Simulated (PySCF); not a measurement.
# Rn(62+): ionisation energy

Rn(62+) [Ar] 3d6 (5D) → Rn(63+) [Ar] 3d5 (6S), as a difference of total energies. Computed with PySCF 2.14 in an even-tempered Gaussian basis (16 s from 18 bohr⁻², ratio 2.5; 10 p from 23 bohr⁻², ratio 2.5; 7 d from 23 bohr⁻², ratio 2.5; 4 f from 88 bohr⁻², ratio 2.7; 3 g from 130 bohr⁻², ratio 2.7), with the non-relativistic Hamiltonian (point nucleus). Correlated levels: outer shells: [Ne] frozen; virtual orbitals above 40 to 60 times the deepest correlated orbital energy dropped. The calculations carry no spin-orbit coupling.

```tsv
method	ionisation energy (eV)
UHF	6804.5
LDA	6806.0
PBE	6807.8
PBE0	6807.6
r2SCAN	6808.7
BLYP	6808.3
revPBE	6807.7
MP2 (outer shells)	6805.5
SCS-MP2 (outer shells)	6805.9
```

Spin-orbit coupling is strong in these open shells (close to jj coupling). The scalar numbers leave it out and a first-order estimate fails, so it can dominate the gap to the real levels.

All relativistic terms are absent from these numbers, so their closeness to the reference says little about the methods.

For comparison: 6807 ± 15 eV (theoretical estimate listed by NIST; NIST Atomic Spectra Database, ionization energies).
